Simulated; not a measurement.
Pb V, configuration [Kr] 4d10 4f14 5s1.75 5p6 5d10 6s0.25 (fractional occupations, a model configuration). All-electron calculation, Dirac Kohn-Sham, exchange-only LDA, spin-unpolarised, spherical densities, point nucleus. Program: a radial shooting solver on a logarithmic mesh with Libxc functionals.

Normalised radial functions P(r) = r R(r) (large component), r in bohr:

r	5p3/2
0.0008246	0.0012
0.0011	0.0021
0.001479	0.0036
0.001988	0.0062
0.002652	0.0104
0.003565	0.0176
0.004793	0.0294
0.006393	0.0476
0.008595	0.0762
0.01156	0.1179
0.01541	0.1723
0.02072	0.2381
0.02786	0.2980
0.03716	0.3183
0.04996	0.2522
0.06716	0.0608
0.08958	-0.2144
0.1204	-0.4314
0.1619	-0.3467
0.216	0.0943
0.2904	0.5809
0.3904	0.5425
0.5207	-0.1290
0.7	-0.9249
0.9412	-1.1798
1.255	-0.8627
1.688	-0.3930
2.269	-0.1079
3.026	-0.0168
4.069	-0.0011
5.471	0.0000

5p3/2: eigenvalue -120.98 eV, 3 radial nodes at r = 0.0719, 0.205, 0.498 bohr, <r> = 0.999 bohr, 90 % of the charge inside 1.44 bohr.

Run time: the run behind this took 0.22 s of wall time on one thread (processor not recorded).
